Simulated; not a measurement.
The numbers below are computed, except where a source is named.
All-electron atom: Mg in [Ne] 4f2 (not the ground configuration).

Code: a radial shooting solver on a logarithmic mesh with Libxc functionals. Model: scalar-relativistic Kohn-Sham, BLYP, spin-unpolarised, spherical densities, finite nucleus; Fermi nuclear charge, rms radius 3.057 fm.

Energy parts (eV):
part                      energy
total                  -5435.287
kinetic                 5442.408
electron-nucleus      -12890.687
Hartree                 2453.471
exchange-correlation    -440.479

Orbitals (lengths in bohr, moments of r in powers of bohr; r(max) is where P^2 peaks):
| orbital | occ. | eigenvalue (eV) | r(max) |
|---|---|---|---|
| 1s | 2 | -1275.727 | 0.08505 |
| 2s | 2 | -94.1816 | 0.5459 |
| 2p | 6 | -61.0978 | 0.4765 |
| 4f | 2 | -0.4706 | 9.106 |

The highest occupied level is 4f at -0.471 eV. The density falls to 0.001 e/bohr^3 at r = 2.23 bohr. Summed over all electrons, <r^2> = 273.5 bohr^2, which gives a Langevin (diamagnetic) susceptibility term of -217 x 10^-6 cm^3/mol. The electron density at the nucleus is 1161 e/bohr^3 (large components only).

Run time: the run behind this took 0.15 s of wall time on one thread (processor not recorded).
